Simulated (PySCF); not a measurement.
# How methods differ on the ionisation energy of Bk⁷⁷⁺

Bk⁷⁷⁺ [Ar] 3d2 (3F) → Bk⁷⁸⁺ [Ar] 3d1 (2D), as a difference of total energies. All numbers are calculated (PySCF 2.14, the spin-free X2C one-electron Hamiltonian (Gaussian nucleus), in an even-tempered Gaussian basis (16 s from 27 bohr⁻², ratio 2.5; 13 p from 36 bohr⁻², ratio 2.5; 7 d from 36 bohr⁻², ratio 2.5; 4 f from 120 bohr⁻², ratio 2.7; 3 g from 190 bohr⁻², ratio 2.7)). Correlated levels: outer shells: [Ne] frozen; virtual orbitals above 40 to 60 times the deepest correlated orbital energy dropped. The calculations carry no spin-orbit coupling.

| method | ionisation energy (eV) |
| --- | --- |
| UHF | 10137.3 |
| LDA | 10133.0 |
| PBE | 10135.5 |
| PBE0 | 10136.4 |
| r2SCAN | 10139.2 |
| B3LYP | 10137.0 |
| BLYP | 10136.5 |
| MP2 (outer shells) | 10137.1 |
| SCS-MP2 (outer shells) | 10137.0 |

Spin-orbit coupling is strong in these open shells (close to jj coupling). The scalar numbers leave it out and a first-order estimate fails, so it can dominate the gap to the real levels.

Breit and QED terms and the two-electron picture change are absent.

For comparison: 10280 ± 120 eV (theoretical estimate listed by NIST; NIST Atomic Spectra Database, ionization energies).
